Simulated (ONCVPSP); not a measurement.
Pseudopotential generation for lithium (Li): ONCV, PBEsol, scalar-relativistic.

* Element: Li
* Generator: ONCVPSP 4.0.1
* Type: optimised norm-conserving Vanderbilt (ONCV)
* Functional: PBEsol
* Relativity: scalar-relativistic
* Frozen core: none
* Valence charge: 3
* Reference configuration: 1s2 2p1
* Partial waves: 1s: rc 0.65 bohr, ncon 5, nbas 8, qcut 23.9 1/bohr, 3 projectors, debl 3.6 Ha; 2p: rc 4.00 bohr, ncon 4, nbas 9, qcut 2.5 1/bohr, 2 projectors, debl 2 Ha; d scattering state at 0.24 Ha: rc 4.00 bohr, ncon 4, nbas 7, qcut 2.6 1/bohr, 2 projectors, debl 1.3 Ha
* Local potential: polynomial inside 0.50 bohr (lpopt 4, dvloc0 0 Ha)
* Core correction: none

All-electron outer shells of the reference configuration (PBEsol, scalar-relativistic, ld1.x):

```csv
shell,level (eV),outermost node (bohr),outermost maximum (bohr)
1s,-52.92,–,0.36
2p,-1.54,–,3.96
```

(1) Estimate the cutoffs (Ha) at which the residual kinetic energy of the hardest occupied pseudo-wave falls to 1 and 0.1 mHa per electron.

(2) What does a ghost test show?

(3) Which valence shell sets the plane-wave cutoff?

Results:

(1) 142 Ha and 181 Ha.

(2) No bound ghost flagged; GHOST(+) flagged for d at 241.1 eV.

(3) 1s: 142 Ha for 1 mHa per electron, against 2 Ha for 2p.

Its largest configuration-test error is +20 meV (1s2 2p0). 1 of 4 tests not solved or not reliable.

The ONCVPSP run behind this took 5.7 s (wall time) on one thread (processor not recorded).
